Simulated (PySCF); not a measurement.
PySCF input:

```python
from pyscf import gto, scf, dft

mol = gto.M(
    atom='''
    Sn   -0.00000000   -0.00000000   -1.41351307
    I     0.00000000    0.00000000    1.33350289
    ''',
    basis='def2-tzvpd',
    ecp='def2-tzvp',
    charge=1,
    spin=0,
    verbose=4,
)

mf = dft.RKS(mol, xc='m062x').density_fit(auxbasis='def2-universal-jkfit')
mf.grids.level = 4
mf.conv_tol = 1e-9
mf.max_cycle = 100
mf.max_memory = 1500
mf.kernel()
if not mf.converged:
    mf = mf.newton()
    mf.kernel(mf.make_rdm1())
mf.analyze()
```

Problem. Which total energy does the run end on?

Solution. -511.64622 Eh (M06-2X/def2-TZVPD).

This state (charge 1, singlet) is run at the relaxed geometry of the species with charge 0 and multiplicity 2.
